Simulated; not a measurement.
One composition, many first guesses: TiH4. Multiplicity 1 throughout.

Method: Hartree-Fock/def2-TZVP, restricted as run.

```csv
,start,first stationary point,final structure,point group,ΔE (kcal/mol)
A,trigonal monopyramidal,minimum,"same bonds, tetrahedral",Td,0.0
B,square pyramidal with the centre at the apex,saddle of order 3 (C4v; square pyramidal with the centre at the apex; against the end: sorted bond angles differing by up to 28°),"same bonds, tetrahedral",Td,0.0
C,square planar,saddle of order 4 (D4h; square planar; against the end: H–Ti 1.75 against 1.69 Å; sorted bond angles differing by up to 71°),"same bonds, tetrahedral",Td,0.0
D,tetrahedral,minimum,"same bonds, tetrahedral",Td,0.0
E,seesaw,minimum,"same bonds, tetrahedral",Td,0.0
```

A symmetric start tends to keep its symmetry and may stop on a saddle point; such points were followed down their imaginary modes. ΔE is the electronic energy of the final structure above the lowest one found. Bonds are judged by distance (1.2 times the sum of covalent radii, 1.32 for bridging hydrogen, 1.5 where pieces are held stiffly; atoms across a flat four-ring of two O, N, S or halogen bridges, and doubly bridged s-block atoms, are not joined). An optimiser finds the nearest stationary point, so a lower structure may exist.
